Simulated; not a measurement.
Born–Oppenheimer molecular dynamics of GeH5NSi (8 atoms, charge 0, multiplicity 1). It starts at the highest image of a converged band. Of that band: A structure lower than the last end lies on the path between it and the top, so the climb from that side starts below the end, which may itself be a saddle point or a shallow side well. Neighbouring images differ by up to 1.7 eV, so the band resolves the path poorly. A vibrational analysis at the climbing image gives one clearly imaginary mode, 1344i cm⁻¹: a first-order saddle point.

These are results of an electronic-structure code, RKS LDA/def2-SVP, not measurements.

| Item | Value |
| --- | --- |
| ensemble | NVE (velocity Verlet) |
| time step | 0.5 fs |
| steps asked | 200 |
| starting velocities drawn for | 300 K |
| seed | 8664 |

First frame:

```xyz
8
Properties=species:S:1:pos:R:3
Si -1.171 1.460 -0.875
N -0.032 0.304 -0.555
Ge 0.715 -0.929 0.566
H -2.273 1.862 0.152
H -0.044 1.131 -1.906
H -0.075 -1.010 1.901
H 2.176 -0.513 0.849
H 0.704 -2.306 -0.134
```

(1) What does the run give?

(2) What happens to the structure?

(3) How do temperature and energy run in time?

Results:

(1) The run went to its last step.

| Property | Result |
| --- | --- |
| steps done | 200 |
| time covered | 100 fs |
| mean temperature over the second half | 1396 K |
| spread of the potential energy over the second half | 32.3 meV per atom |
| mean potential energy of the second half above the start | -106.3 meV per atom |

The conserved energy stayed within 0.39 meV per atom of its start (net change 0.051 meV per atom), so the integration is sound. The kinetic energy rose, since the run started high on the potential surface and went downhill. A run of 0.1 ps of so small a system gives no equilibrium averages. The orbitals stay closed-shell, which can raise the energy where a bond breaks towards radicals; this wasn't checked here.

(2) Between its relaxed ends the band would form N2–H5 and break Si1–H5. These pairs go: N2–H5 1.58 → 3.12 Å, Si1–H5 1.56 → 1.76 Å. In the last frame they stand as before the step (other bonds may differ from the relaxed reactants and products). These pairs come and go: their bonding changes 6 times, last at 68 of 100 fs, so the outcome isn't settled. It ends as one piece, GeH5NSi. Pairs count as bonded within 1.25 times the sum of covalent radii (0.12 Å more for H–H). This is one draw of velocities; another would differ in detail.

(3) 
| time (fs) | T (K) | potential energy less start (eV) | conserved less start (meV/atom) |
| --- | --- | --- | --- |
| 0 | 300 | 0.000 | 0.00 |
| 3 | 227 | 0.057 | 0.06 |
| 6 | 209 | 0.071 | 0.04 |
| 9 | 215 | 0.066 | 0.02 |
| 12 | 185 | 0.090 | 0.09 |
| 15 | 428 | -0.098 | 0.08 |
| 18 | 953 | -0.506 | 0.09 |
| 21 | 1766 | -1.138 | -0.10 |
| 24 | 2154 | -1.440 | -0.21 |
| 27 | 1732 | -1.111 | -0.04 |
| 30 | 1287 | -0.766 | 0.04 |
| 33 | 1252 | -0.738 | -0.01 |
| 36 | 1343 | -0.810 | -0.15 |
| 39 | 1212 | -0.706 | 0.12 |
| 42 | 1452 | -0.896 | -0.25 |
| 45 | 1020 | -0.559 | -0.01 |
| 48 | 656 | -0.276 | 0.09 |
| 51 | 935 | -0.492 | 0.05 |
| 54 | 1577 | -0.992 | -0.26 |
| 57 | 1352 | -0.815 | 0.10 |
| 60 | 1781 | -1.151 | -0.32 |
| 63 | 1847 | -1.201 | -0.13 |
| 66 | 1369 | -0.829 | 0.00 |
| 69 | 1087 | -0.610 | 0.00 |
| 72 | 971 | -0.522 | -0.17 |
| 75 | 852 | -0.426 | 0.27 |
| 78 | 1907 | -1.249 | -0.38 |
| 81 | 1927 | -1.263 | -0.12 |
| 84 | 1492 | -0.924 | 0.03 |
| 87 | 1432 | -0.879 | -0.05 |
| 90 | 1282 | -0.762 | -0.12 |
| 93 | 1137 | -0.648 | 0.14 |
| 96 | 1580 | -0.995 | -0.27 |
| 99 | 1129 | -0.643 | -0.01 |

Time of the run: 110 s on 2 threads of Intel(R) Xeon(R) Platinum 8488C (Sapphire Rapids), with other jobs on the host, peak memory 0.14 GiB.
